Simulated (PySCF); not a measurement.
Species: C₄H₁₀SSi.
Bonds: C1–C2 (double), C2–C3, C3–C4, C4–S5, S5–Si6. Hydrogens: H7, H8 on C1; H9 on C2; H10, H11 on C3; H12, H13 on C4; H14, H15, H16 on Si6.

Computed, not measured: PBE0-D3(BJ)/def2-SVP geometry optimisation, gas phase (PySCF 2.14.0).

(1) List the bond lengths, angles and torsions at this level.

Answers

(1) 
```tsv
bond	length (pm)	order
C1=C2	133.4	double
C2–C3	149.8	single
C3–C4	151.7	single
C4–S5	183.0	single
S5–Si6	214.1	single
C1–H7	109.3	single
C1–H8	109.3	single
C2–H9	109.7	single
C3–H10, C3–H11	110.5	single
C4–H12, C4–H13	110.1	single
Si6–H14, Si6–H15, Si6–H16	149.4	single
```

Bonds in one row agree within 1 pm and their mean is given. Orders are formal, as drawn. A selection of angles:
```tsv
angle	degrees
C2–C1–H7	121.1
C2–C1–H8	122.5
H7–C1–H8	116.5
C1–C2–C3	126.8
C1–C2–H9	118.4
C3–C2–H9	114.7
C2–C3–C4	115.2
C2–C3–H10	109.2
C2–C3–H11	108.4
C4–C3–H10	109.1
H10–C3–H11	104.5
C3–C4–S5	114.1
C3–C4–H12	111.4
S5–C4–H12	109.0
S5–C4–H13	104.2
H12–C4–H13	107.0
C4–S5–Si6	101.0
S5–Si6–H14	105.7
S5–Si6–H15	113.6
S5–Si6–H16	109.8
H14–Si6–H15	108.9
H14–Si6–H16	110.7
H15–Si6–H16	108.1
```

Dihedral angles: C1–C2–C3–C4 0° (synperiplanar); C2–C3–C4–S5 175° (antiperiplanar); C3–C4–S5–Si6 70° (synclinal). The mirror-image conformer, all signs reversed, is as good.

Si6 (SiH3 silicon) is distorted tetrahedral (angles from 105.7° to 113.6°). Of the pairs four or more bonds apart, C4···H8 is among the closest relative to their van der Waals radii: 2.66 Å, 92 % of the sum of Bondi's values. The C–C distances run from 1.334 Å (C1=C2, drawn double) to 1.517 Å (C3–C4, drawn single), a spread of 0.183 Å.

Point group: C1 (no symmetry element, even within 0.4 Å). Stationary, but not proved a minimum. The numbers are those of one conformer.

Run time: the PBE0-D3(BJ)/def2-SVP geometry optimisation behind this (16 atoms in its input) needed 33 s of wall time on one thread (processor not recorded).
